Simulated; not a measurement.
The samarium ion Sm21+, configuration [Kr] 4d3 5d2 (not the ground configuration). All-electron calculation, Dirac Kohn-Sham, PBE, spin-unpolarised, spherical densities, finite nucleus; open shells are shared between the two j in proportion to 2j + 1; Fermi nuclear charge, rms radius 5.0819 fm. Program: a radial shooting solver on a logarithmic mesh with Libxc functionals.

Radial electron density D(r) = 4 pi r^2 rho(r):

```
   r/bohr * D(r) (the largest magnitude, 108, reaches the edge; | marks zero)
 0.001054 | *
 0.001373 |  *
 0.001787 |    *
 0.002346 |      *
 0.003055 |          *
 0.003977 |              *
 0.005179 |                    *
 0.006744 |                           *
 0.008781 |                                 *
  0.01143 |                                       *
  0.01501 |                                          *
  0.01954 |                                         *
  0.02545 |                                      *
  0.03314 |                                     *
  0.04315 |                                          *
  0.05618 |                                                   *
  0.07316 |                                                      *
  0.09603 |                                               *
    0.125 |                                       *
   0.1628 |                                           *
    0.212 |                                              *
   0.2761 |                                *
   0.3595 |                 *
   0.4681 |               *
   0.6144 |           *
      0.8 |    *
    1.042 | *
    1.356 |*
    1.766 *
      2.3 *
    2.995 *
```

D(r) has 4 maxima, at r = 0.0159, 0.0697, 0.197, 0.479 bohr, and minima at 0.0306, 0.129, 0.425 bohr, inside which lie 2.01, 11.12, 29.55 electrons.

Run time: the calculation behind this took 0.1 s of wall time on one thread of Arm Neoverse V2. The host was shared with other jobs.
